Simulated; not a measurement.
Reactions of H$_{4}$MoN$_{2}$O$_{2}$, SMILES `[NH2][Mo]([NH2])(=[O])=[O]`.

Calculated with an electronic-structure code (gas phase, PBE0-D4/def2-TZVP geometries, no zero-point term in ΔE). CBS: MP2 limit from def2 TZ/QZ plus the TZ coupled-cluster correction, frozen cores. This one scheme is used for every species. DFT in def2-TZVPP. Elements past krypton have def2 core potentials. For Br, Mo outer-core shells are correlated without core-valence functions, which leaves a few kJ/mol of doubt a bond. Scalar relativity is left out up to krypton. Each species was taken in one conformer, which may not be the lowest.

| reaction | HF/CBS(def2) (kJ/mol) | PBE0-D4 (kJ/mol) | revPBE-D4 (kJ/mol) | CCSD(T)/CBS(def2) (kJ/mol) |
| --- | --- | --- | --- | --- |
| `[NH2][Mo]([NH2])(=[O])=[O]` + H–F → `[NH2][Mo](=[O])(=[O])[F]` + NH₃ | -73 | -62 | -66 | -57 |
| `[NH2][Mo]([NH2])(=[O])=[O]` + CH₄ → `[CH3][Mo]([NH2])(=[O])=[O]` + NH₃ | 72 | 71 | 75 | 66 |
| `[NH2][Mo]([NH2])(=[O])=[O]` + H₂O → `[NH2][Mo](=[O])(=[O])[OH]` + NH₃ | -35 | -30 | -31 | -27 |
| `[NH2][Mo]([NH2])(=[O])=[O]` + `[CH3][AlH][Br]` → `[CH3][Mo]([NH2])(=[O])=[O]` + `[NH2][AlH][Br]` | -37 | -24 | -20 | -34 |

Largest T1 diagnostic: 0.025, for `[NH2][Mo](=[O])(=[O])[OH]`.

Wall times of runs on species here (2 to 10 atoms): revPBE-D4/def2-TZVPP single point (10 runs), 0.15 to 2 s each; PBE0-D4/def2-TZVP vibrational analysis (10 runs), 0.8 to 97 s each. They ran on 2 to 4 threads of various AMD EPYC and Intel Xeon processors (where recorded). Some hosts were shared, and the program was a development build.
